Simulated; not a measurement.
The gradient vanishes at this geometry of MnH2.

```xyz
3

Mn    -0.0004     0.0413    -0.5421
H      1.3816    -0.0050     0.2863
H     -1.3811    -0.0363     0.2558
```
Charge 0, spin multiplicity 4.

Problem. Minimum or saddle, according to r2SCAN/def2-TZVP, unrestricted as run?

Solution. Minimum. Harmonic wavenumbers (cm⁻¹): 368, 1649, 1678. At this level the state lies 41.1 kcal/mol above the end found at multiplicity 6. <S²> is 4.44 against 3.75 for a pure state, so the energy is that of a mixture of spin states.
